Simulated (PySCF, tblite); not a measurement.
Isomers of C5H14N2Si. Computed with GFN2-xTB (tblite): harmonic, unscaled wavenumbers at the GFN2-xTB geometry, gas phase. This tight-binding method is rough: wavenumbers can miss measured ones by several per cent, in bad cases by 10 to 20. Modes of hydrogen on silicon can be 10 to 20 % off. One conformer each.

Electronic energies: PBE0/pcSseg-1 single points on the GFN2-xTB geometries (PySCF, gas phase).

```
                 SMILES  electronic energy, lowest = 0 (kJ/mol)
 C=C[C@@](C)(N)C[SiH2]N                                     0.0
       C[SiH](C)NNC1CC1                                    70.2
   CC/C(C)=N\N(C)[SiH3]                                   112.6
C=CN([SiH3])[C@@H](C)CN                                    55.1
 CN1CC[C@@H]([SiH3])N1C                                   160.9
      C=CCN(N)[SiH](C)C                                    72.7
```

**Question.** How do GFN2-xTB zero-point energies change the relative energies?

**Answer.** 
| SMILES | ZPE (kJ/mol) | of it from modes above 1550 cm⁻¹ | electronic (kJ/mol) | with ZPE, lowest = 0 (kJ/mol) | lowest mode (cm⁻¹) | rings |
| --- | --- | --- | --- | --- | --- | --- |
| C=C[C@@](C)(N)C[SiH2]N | 479.5 | 274.0 | 0.0 | 0.0 | 11i | 0 |
| C=CN([SiH3])[C@@H](C)CN | 477.0 | 262.9 | 55.1 | 52.6 | 35 | 0 |
| C[SiH](C)NNC1CC1 | 485.9 | 253.9 | 70.2 | 76.6 | 40 | 1 |
| C=CCN(N)[SiH](C)C | 480.7 | 272.0 | 72.7 | 73.9 | 9 | 0 |
| CC/C(C)=N\N(C)[SiH3] | 475.2 | 248.8 | 112.6 | 108.3 | 28 | 0 |
| CN1CC[C@@H]([SiH3])N1C | 479.7 | 235.5 | 160.9 | 161.1 | 51 | 1 |

The zero-point energies span 10.7 kJ/mol, from `CC/C(C)=N\N(C)[SiH3]` to `C[SiH](C)NNC1CC1`. Slightly imaginary modes are left out of the zero-point energy: `C=C[C@@](C)(N)C[SiH2]N` 10.6i cm⁻¹. The lowest isomer stays, but the order above it changes.

**Question.** And how do the electronic energies of GFN2-xTB itself compare?

**Answer.** `C=C[C@@](C)(N)C[SiH2]N` 69.0; `C=CN([SiH3])[C@@H](C)CN` 10.8; `C[SiH](C)NNC1CC1` 122.4; `C=CCN(N)[SiH](C)C` 159.3; `CC/C(C)=N\N(C)[SiH3]` 0.0; `CN1CC[C@@H]([SiH3])N1C` 45.4 kJ/mol, lowest = 0. Against the energies above, taken from the same isomer `C=C[C@@](C)(N)C[SiH2]N`, the largest difference is 184.5 kJ/mol.

**Question.** What do entropy and thermal enthalpy add at 298.15 K and 1 bar (rigid rotor, harmonic oscillator, one conformer each)?

**Answer.** 
```csv
SMILES,point group,symmetry number,S (J/(mol K)),H − H(0) (kJ/mol),ZPE + H − H(0) − TS (kJ/mol)
C=CN([SiH3])[C@@H](C)CN,C1,1,435.6,32.48,379.6
C[SiH](C)NNC1CC1,C1,1,447.8,33.03,385.4
CC/C(C)=N\N(C)[SiH3],C1,1,445.5,33.41,375.7
CN1CC[C@@H]([SiH3])N1C,C1,1,408.9,29.52,387.3
```

Not tabulated: `C=C[C@@](C)(N)C[SiH2]N` (lowest mode only 11i cm⁻¹); `C=CCN(N)[SiH](C)C` (lowest mode only 9 cm⁻¹).

Wall time of the runs with 22 atoms in the input, where recorded: PBE0/pcSseg-1 NMR shielding in PySCF (6 runs), 32 s to 2 min each. They ran on one thread of Arm Neoverse V1 or Arm Neoverse V2 (where recorded). Each time covers all that its run computed. Some hosts were shared with other jobs, which can slow a run.
